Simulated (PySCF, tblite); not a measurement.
Isomers of C6H8NO (doublet state). All values are computed: GFN2-xTB (tblite) harmonic vibrations without scaling, gas phase. Against measured fundamentals such values can be off by several per cent, at times by over 20. One conformer each. Open shells enter through the occupations alone, without spin polarisation, and single modes of such species can be off by tens of per cent.

Electronic energies: B3LYP/pcH-1 single points on the GFN2-xTB geometries (PySCF, gas phase).

| SMILES | electronic energy, lowest = 0 (kJ/mol) |
| --- | --- |
| C#C[CH]C(=O)N(C)C | 26.0 |
| C=C=CCC(=O)[N]C | 126.7 |
| [CH]1NC=C(C2CC2)O1 | 78.9 |
| C[CH][C@@H]1C=C1NC=O | 109.3 |
| C[C@H]1[C]=C(C(N)=O)C1 | 45.0 |
| [CH2]C#C[C@@H](C)NC=O | 0.0 |

**Question.** How do GFN2-xTB zero-point energies change the relative energies?

**Answer.** 
```csv
SMILES,ZPE (kJ/mol),of it from modes above 1550 cm⁻¹,electronic (kJ/mol),"with ZPE, lowest = 0 (kJ/mol)",lowest mode (cm⁻¹),rings
[CH2]C#C[C@@H](C)NC=O,320.1,170.1,0.0,0.0,33,0
C#C[CH]C(=O)N(C)C,321.7,168.1,26.0,27.6,44,0
C[C@H]1[C]=C(C(N)=O)C1,330.4,170.4,45.0,55.3,56,1
[CH]1NC=C(C2CC2)O1,334.0,159.7,78.9,92.7,57,2
C[CH][C@@H]1C=C1NC=O,320.0,167.5,109.3,109.2,43,1
C=C=CCC(=O)[N]C,318.8,166.7,126.7,125.3,7,0
```

The zero-point energies span 15.2 kJ/mol, from `C=C=CCC(=O)[N]C` to `[CH]1NC=C(C2CC2)O1`. The order is unchanged.

**Question.** And how do the electronic energies of GFN2-xTB itself compare?

**Answer.** `[CH2]C#C[C@@H](C)NC=O` 73.9; `C#C[CH]C(=O)N(C)C` 52.6; `C[C@H]1[C]=C(C(N)=O)C1` 116.7; `[CH]1NC=C(C2CC2)O1` 0.0; `C[CH][C@@H]1C=C1NC=O` 165.2; `C=C=CCC(=O)[N]C` 97.5 kJ/mol, lowest = 0. Against the energies above, taken from the same isomer `[CH2]C#C[C@@H](C)NC=O`, the largest difference is 152.8 kJ/mol.

**Question.** What do entropy and thermal enthalpy add at 298.15 K and 1 bar (rigid rotor, harmonic oscillator, one conformer each)?

**Answer.** 
```json
{"SMILES": "[CH2]C#C[C@@H](C)NC=O", "point group": "C1", "symmetry number": "1", "S (J/(mol K))": "421.2", "H − H(0) (kJ/mol)": "29.03", "ZPE + H − H(0) − TS (kJ/mol)": "223.6"}
{"SMILES": "C#C[CH]C(=O)N(C)C", "point group": "C1", "symmetry number": "1", "S (J/(mol K))": "405.2", "H − H(0) (kJ/mol)": "27.99", "ZPE + H − H(0) − TS (kJ/mol)": "228.8"}
{"SMILES": "C[C@H]1[C]=C(C(N)=O)C1", "point group": "C1", "symmetry number": "1", "S (J/(mol K))": "385.6", "H − H(0) (kJ/mol)": "25.22", "ZPE + H − H(0) − TS (kJ/mol)": "240.7"}
{"SMILES": "[CH]1NC=C(C2CC2)O1", "point group": "C1", "symmetry number": "1", "S (J/(mol K))": "360.2", "H − H(0) (kJ/mol)": "21.83", "ZPE + H − H(0) − TS (kJ/mol)": "248.4"}
{"SMILES": "C[CH][C@@H]1C=C1NC=O", "point group": "C1", "symmetry number": "1", "S (J/(mol K))": "408.5", "H − H(0) (kJ/mol)": "27.49", "ZPE + H − H(0) − TS (kJ/mol)": "225.7"}
```

S holds R ln(2S + 1) for the spin.

Not tabulated: `C=C=CCC(=O)[N]C` (lowest mode only 7 cm⁻¹).

Wall-clock times with 16 atoms in the input: PySCF (6 runs), 49 s to 3.2 min each. They ran on one thread of various AMD EPYC, Arm Neoverse and Intel Xeon processors. The hosts were shared, so the times are rough.
